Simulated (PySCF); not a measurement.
## Structure from 2D NMR

Compound of formula C7H5FO. Correlations simulated from computed shifts and the bond graph:

HSQC (one-bond C–H):
| δH | δC |
| --- | --- |
| 10.27 | 195.5 |
| 8.23 | 140.6 |
| 7.40 | 121.9 |

COSY cross peaks (H two or three bonds apart, from the bond graph; peaks can be absent where the dihedral angle is near 90°):
| δH | δH |
| --- | --- |
| 8.23 | 7.40 |

HMBC (two and three bonds, from the bond graph):
| δH | δC |
| --- | --- |
| 10.27 | 140.6, 138.9 |
| 8.23 | 195.5, 177.4, 140.6, 138.9, 121.9 |
| 7.40 | 177.4, 140.6, 138.9, 121.9 |

Carbons without hydrogens: δ 177.4, 138.9.

Computed data (PySCF): σ from GIAO-B97-2/pcSseg-2, coordinates at the PBE0-D3(BJ)/def2-TZVP level. One computed conformer, averaged over atoms made equivalent by symmetry, fast rotation or ring inversion, non-relativistic Hamiltonian, no solvent model.

References, each an isolated molecule treated in the same way: ¹H (σ = 31.64 ppm), ¹³C (σ = 185.38 ppm) vs TMS.

Exchangeable hydrogens are left out of these lists.

**Question.** Work out the connectivity.

**Answer.** SMILES O=Cc1ccc(F)cc1.

Structure with atom numbers: `[O:1]=[CH:2][c:3]1[cH:4][cH:5][c:6]([F:7])[cH:8][cH:9]1`. Hydrogens are named by the atom that carries them.

δC 195.5 is C2, an aldehyde carbonyl carbon (δH 10.27). δC 177.4 is C6, an aromatic carbon bearing fluorine. δC 140.6 is C4/C9, an aromatic CH (δH 8.23). δC 138.9 is C3, a substituted aromatic carbon. δC 121.9 is C5/C8, an aromatic CH (δH 7.40). HMBC from δH 10.27 reaches the proton-free carbon C3. HMBC from δH 8.23 reaches the proton-free carbons C6, C3. HMBC from δH 7.40 reaches the proton-free carbons C6, C3. COSY links 8.23–7.40.

The data come from this structure; uniqueness wasn't tested.

Shifts are as computed. Against solution values, carbons near 30 ppm lie about +3 ppm off and those near 130 ppm about +7 ppm. Of 1309 compounds with measured shifts, 239 miss one by over three times the rms of a fit or turn the order of signals round; such compounds aren't used in these exercises.

The B97-2/pcSseg-2 NMR shielding run behind this (14 atoms in its input) took 45 s on 2 threads of Intel Xeon Platinum 8375C, with a peak memory of 2.6 GiB. The host was shared, so the time is rough.
